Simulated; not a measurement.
The numbers below are computed, except where a source is named.
Species: the chlorine ion Cl3+. Configuration: [Ne] 3s2 3p1 3d1 (not the ground configuration). Level of theory: scalar-relativistic Kohn-Sham, BLYP, spin-polarised, spherical densities, point nucleus; open shells are filled with parallel spins first (a radial shooting solver on a logarithmic mesh with Libxc functionals).

Normalised radial functions P(r) = r R(r), r in bohr:

r,3p up,3p down
0.008852,0.0041,0.0041
0.01134,0.0066,0.0066
0.01454,0.0105,0.0105
0.01848,0.0163,0.0163
0.02368,0.0256,0.0255
0.0301,0.0391,0.0389
0.03858,0.0596,0.0594
0.04904,0.0882,0.0878
0.06284,0.1290,0.1285
0.07989,0.1812,0.1805
0.1024,0.2477,0.2467
0.1301,0.3199,0.3186
0.1668,0.3911,0.3894
0.212,0.4377,0.4356
0.2717,0.4350,0.4325
0.3482,0.3508,0.3479
0.4426,0.1736,0.1703
0.5672,-0.1015,-0.1047
0.721,-0.4143,-0.4162
0.9239,-0.7068,-0.7043
1.175,-0.8714,-0.8627
1.505,-0.8506,-0.8422
1.913,-0.6614,-0.6621
2.452,-0.3938,-0.4053
3.117,-0.1777,-0.1912
3.994,-0.0537,-0.0612
5.078,-0.0108,-0.0130
6.507,-0.0011,-0.0015

3p up: eigenvalue -47.063 eV, 1 radial node at r = 0.522 bohr, <r> = 1.50 bohr, 90 % of the charge inside 2.27 bohr. 3p down (empty): eigenvalue -44.501 eV, 1 radial node at r = 0.520 bohr, <r> = 1.52 bohr, 90 % of the charge inside 2.31 bohr.

The run behind this took 0.19 s (wall time) on one thread (processor not recorded).
